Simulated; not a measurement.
Question: Neutral oganesson, configuration [Rn] 5f14 6d10 7s2 7p5 7d1 (a chosen configuration; the ground configuration is not known). Calculated with a radial shooting solver on a logarithmic mesh with Libxc functionals: Dirac Kohn-Sham, LDA (Slater exchange, Perdew-Wang correlation), spin-unpolarised, spherical densities, point nucleus; open shells fill j = l - 1/2 first. Some entries of the table are withheld. Estimate them.

| orbital | occ. | eigenvalue (eV) | <r^2> (bohr^2) |
|---|---|---|---|
| 1s1/2 | 2 | -224691.8 | 0.0001122 |
| 2s1/2 | 2 | -47014.01 | 0.001582 |
| 2p1/2 | 2 | -45536.38 | 0.0009989 |
| 2p3/2 | 4 | -30593.86 | 0.002156 |
| 3s1/2 | 2 | -12750.72 | 0.01070 |
| 3p1/2 | 2 | -12116.71 | 0.009319 |
| 3p3/2 | 4 | -8462.344 | 0.01537 |
| 3d3/2 | 4 | -7630.891 | 0.01117 |
| 3d5/2 | 6 | -7062.112 | 0.01266 |
| 4s1/2 | 2 | -3754.590 | 0.04828 |
| 4p1/2 | 2 | -3457.723 | 0.04680 |
| 4p3/2 | 4 | -2397.112 | 0.07080 |
| 4d3/2 | 4 | -1987.715 | 0.06651 |
| 4d5/2 | 6 | -1830.230 | 0.07301 |
| 4f5/2 | 6 | -1295.068 | 0.06132 |
| 4f7/2 | 8 | -1247.923 | 0.06412 |
| 5s1/2 | 2 | -1042.332 | 0.1832 |
| 5p1/2 | 2 | (1) | 0.1893 |
| 5p3/2 | 4 | (2) | 0.2809 |
| 5d3/2 | 4 | -415.2984 | 0.3091 |
| 5d5/2 | 6 | -373.1431 | 0.3389 |
| 6s1/2 | 2 | -226.7812 | 0.7102 |
| 6p1/2 | 2 | -176.0445 | 0.7927 |
| 5f5/2 | 6 | -160.3336 | 0.4245 |
| 5f7/2 | 8 | -150.5440 | 0.4444 |
| 6p3/2 | 4 | -100.1717 | 1.244 |
| 6d3/2 | 4 | -42.8334 | 1.800 |
| 6d5/2 | 6 | -35.8390 | 2.043 |
| 7s1/2 | 2 | -31.4798 | 3.529 |
| 7p1/2 | 2 | -18.2842 | 4.747 |
| 7p3/2 | 3 | -8.3962 | 9.130 |
| 7d3/2 | 1 | (3) | 59.69 |
| 7d5/2 | 0 | (4) | 73.66 |

Answer: 
(1) 5p1/2 eigenvalue (eV): -909.6083
(2) 5p3/2 eigenvalue (eV): -592.5193
(3) 7d3/2 eigenvalue (eV): -0.7063
(4) 7d5/2 eigenvalue (eV): -0.5896

Timing: the calculation behind this took 0.32 s on one thread (processor not recorded).
